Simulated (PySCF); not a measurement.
hydrogen peroxide (H2O2), singlet, trans-planar geometry from GFN2-xTB (the molecule's true minimum is twisted about the O-O bond).

The PySCF input:
```python
from pyscf import gto, scf, dft

mol = gto.M(
    atom='''
O    -0.023120    0.709965   -0.012564
O     0.023120   -0.709965    0.012564
H     0.913898    0.942485   -0.032627
H    -0.913898   -0.942485    0.032627
''',
    basis='6-31g**',
    charge=0,
    spin=0,
    verbose=4,
)

mf = dft.RKS(mol)
mf.xc = 'b3lyp'
mf.kernel()
```

Q: What is the computed Mulliken (on the basis functions themselves) charges in atom order (B3LYP/6-31G** run with PySCF)?

A: O1 -0.34, O2 -0.34, H3 0.34, H4 0.34

Q: Give the HOMO-LUMO gap at the level B3LYP/6-31G**.

A: 7.68 eV

Q: Give the total energy at the level B3LYP/6-31G**.

A: -151.5373 Eh

Q: What nuclear repulsion energy does B3LYP/6-31G** give?

A: 37.3135 Eh
